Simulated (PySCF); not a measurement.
C2H3BClFO2. Atoms are numbered in the order given.

```xyz
10

B      0.7369     0.3954     0.6671
Cl     0.2289    -0.9489     1.6650
F      1.6080     1.2625     1.1491
O      0.3439     0.5647    -0.6284
C     -0.8131     0.0821    -1.2041
C     -0.6177    -0.1746    -2.6704
O     -1.8188    -0.0579    -0.5783
H     -1.5653    -0.4958    -3.1182
H      0.1506    -0.9513    -2.8054
H     -0.2502     0.7401    -3.1586
```
Charge 0, spin multiplicity 1.

Coordinates come from a ωB97X-D3(BJ)/def2-SVP optimisation. Other conformers were not sampled.

Level of theory: PySCF with PBE/def2-TZVP.

ESP charges are fitted to the potential on shells at 1.4 to 2.0 van der Waals radii. Atomic charges (e):

```json
[
 {"atom": "B1", "Mulliken": "0.38", "meta-Löwdin": "0.47", "Löwdin": "-1.29", "IAO": "0.53", "ESP fit": "0.42"},
 {"atom": "Cl2", "Mulliken": "-0.12", "meta-Löwdin": "-0.06", "Löwdin": "0.61", "IAO": "-0.06", "ESP fit": "-0.11"},
 {"atom": "F3", "Mulliken": "-0.17", "meta-Löwdin": "-0.25", "Löwdin": "[?]", "IAO": "-0.29", "ESP fit": "-0.19"},
 {"atom": "O4", "Mulliken": "-0.21", "meta-Löwdin": "-0.35", "Löwdin": "0.43", "IAO": "-0.37", "ESP fit": "-0.33"},
 {"atom": "C5", "Mulliken": "0.25", "meta-Löwdin": "0.51", "Löwdin": "[?]", "IAO": "0.52", "ESP fit": "0.75"},
 {"atom": "C6", "Mulliken": "-0.35", "meta-Löwdin": "-0.39", "Löwdin": "-0.26", "IAO": "-0.49", "ESP fit": "-0.74"},
 {"atom": "O7", "Mulliken": "-0.21", "meta-Löwdin": "-0.38", "Löwdin": "[?]", "IAO": "-0.38", "ESP fit": "-0.45"},
 {"atom": "H8", "Mulliken": "0.14", "meta-Löwdin": "0.15", "Löwdin": "[?]", "IAO": "0.18", "ESP fit": "0.22"},
 {"atom": "H9", "Mulliken": "0.14", "meta-Löwdin": "0.15", "Löwdin": "[?]", "IAO": "0.18", "ESP fit": "0.21"},
 {"atom": "H10", "Mulliken": "0.15", "meta-Löwdin": "0.15", "Löwdin": "[?]", "IAO": "0.18", "ESP fit": "0.22"}
]
```

Q: What belongs in the gaps? (An estimate is asked for; the answer gives what the named calculation found.)

A: 
- F3, Löwdin: 0.37
- C5, Löwdin: -0.47
- O7, Löwdin: 0.19
- H8, Löwdin: 0.14
- H9, Löwdin: 0.15
- H10, Löwdin: 0.15

Computed Mayer and Wiberg (Löwdin basis) orders of the bonds:
```csv
bond,Mayer,Wiberg
B1–Cl2,1.30,2.18
B1–F3,1.28,2.13
B1–O4,1.22,1.78
O4–C5,1.02,1.45
C5–C6,1.02,1.27
C5–O7,2.15,2.73
C6–H8,0.97,0.89
C6–H9,0.93,0.88
C6–H10,0.94,0.88
```
